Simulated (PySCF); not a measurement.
This script is equivalent to a calculation on Po (polonium, neutral).

```python
from pyscf import gto, scf, dft, mp, cc
import basis_set_exchange as bse
txt = bse.get_basis("def2-SVP", elements=["Po"], fmt="nwchem", header=False)
cut = txt.index("\nECP")
mol = gto.M(atom="Po 0 0 0", charge=0, spin=2, symmetry="D2h",
            basis=gto.basis.parse(txt[:cut]),
            ecp={"Po": gto.basis.parse_ecp(txt[cut:])})
mf = scf.UHF(mol)
mf.irrep_nelec = {'Ag': (4, 4), 'B1g': (1, 1), 'B2g': (1, 1), 'B3g': (1, 1), 'B1u': (2, 1), 'B2u': (2, 2), 'B3u': (2, 1)}
mf.kernel()
```

Problem. What total energy does it give?

Solution. -236.71947 hartree (calculated).

Problem. Which occupied shell lies highest, and where?

Solution. 6p β, at -7.796 eV.

Problem. What is ⟨S²⟩, and what would a pure spin state give?

Solution. 2.007, against 2.00.

Energies and moments cover only the electrons outside the core potential. Spin-orbit coupling is strong in this species (close to jj coupling), so the high-spin LS determinant is a model state, not a physical level.

The calculation behind this took 0.06 s (wall time) on one thread of Arm Neoverse V2. The host was shared with other jobs, which can slow a run. Work shared with other runs, such as the integrals, isn't counted.
